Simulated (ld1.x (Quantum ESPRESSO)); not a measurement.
**Transferability test, TM semilocal potential for zirconium (Zr)**

```json
{
 "Element": "Zr",
 "Generator": "ld1.x (Quantum ESPRESSO) 7.5",
 "Type": "norm-conserving Troullier–Martins (semilocal form)",
 "Functional": "LDA (PZ)",
 "Relativity": "scalar-relativistic",
 "Frozen core": "[Ar] 3d10",
 "Valence charge": "12",
 "Reference configuration": "4s2 4p6 4d2 5s1.75 5p0 (charge +0.25)",
 "Partial waves": "4p (bound): rc 1.50 bohr; 4d (bound): rc 2.50 bohr; 4s (bound): rc 1.30 bohr",
 "Local potential": "the s channel",
 "Core correction": "a·sin(br)/r model core inside 0.65 bohr"
}
```

Occupied shells without a wave of their own: 5s. They enter only through the test configuration that unscreens the potential, and ld1.x also counts them in the model core charge.

Energies are relative to the spin-unpolarised reference configuration 4s2 4p6 4d2 5s1.75 5p0; without spin polarisation the order of configurations can differ from experiment. Spin-polarised rows fill each open shell by Hund’s rule, majority spin first.

ld1.x takes every shell without a wave as core, so the model core holds the 5s electrons as well and exchange and correlation see them twice. This cancels in the reference configuration, but the file is broken for other ones, and its errors say nothing about a proper core correction.

```tsv
valence configuration	charge	ΔE all-electron (eV)	error AE − PS (meV)
4s2 4p6 4d2 5s2 5p0	0	-1.315	+11
4s2 4p6 4d2 5s1 5p0	+1	6.037	-132
4s2 4p6 4d2 5s0 5p0	+2	19.278	-652
4s2 4p6 4d2 5s1.5 5p0	+0.5	1.656	-26
4s2 4p6 4d0 5s0 5p0	+4	76.477	-1461
4s2 4p6 4d2 5s1 5p1	0	1.802	-66
4s2 4p6 4d2.5 5s1.5 5p0	0	-0.789	-18
4s2 4p6 4d2 5s1.75 5p0 (spin-polarised)	+0.25	-0.578	-37
4s2 4p6 4d2 5s2 5p0 (spin-polarised)	0	-1.798	-11
```

Timing: the run behind this took 2.3 s of wall time on one thread (processor not recorded).
